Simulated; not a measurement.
Task: Rn+, configuration [Hg] 6p5 (the NIST ground configuration). All-electron calculation, scalar-relativistic Kohn-Sham, PBEsol, spin-unpolarised, spherical densities, point nucleus. Program: a radial shooting solver on a logarithmic mesh with Libxc functionals. Some entries of the table are withheld. Estimate them.

| orbital | occ. | eigenvalue (Ry) | <1/r> (bohr^-1) | <r^2> (bohr^2) |
|---|---|---|---|---|
| 1s | 2 | -7249.128 | 109.5 | 0.0003149 |
| 2s | 2 | -1320.617 | (1) | (2) |
| 2p | 6 | -1119.561 | 22.18 | 0.004120 |
| 3s | 2 | -324.3919 | 9.523 | 0.03047 |
| 3p | 6 | -267.5706 | 8.504 | 0.03197 |
| 3d | 10 | (3) | 7.948 | 0.02652 |
| 4s | 2 | -77.83542 | 4.126 | 0.1435 |
| 4p | 6 | -59.23889 | 3.679 | 0.1655 |
| 4d | 10 | -38.85002 | (4) | (5) |
| 4f | 14 | -16.62219 | 2.951 | 0.1963 |
| 5s | 2 | -15.51305 | 1.793 | 0.6605 |
| 5p | 6 | -10.07996 | 1.544 | 0.8519 |
| 5d | 10 | -4.08806 | (6) | 1.324 |
| 6s | 2 | -2.26806 | 0.7060 | 3.777 |
| 6p | 5 | -1.17488 | 0.5429 | 6.215 |

Result: 
(1) 2s <1/r> (bohr^-1): 25.74
(2) 2s <r^2> (bohr^2): 0.004749
(3) 3d eigenvalue (Ry): -213.2398
(4) 4d <1/r> (bohr^-1): 3.317
(5) 4d <r^2> (bohr^2): 0.1833
(6) 5d <1/r> (bohr^-1): 1.222

Time and hardware: the calculation behind this took 0.19 s of wall time on one thread (processor not recorded).
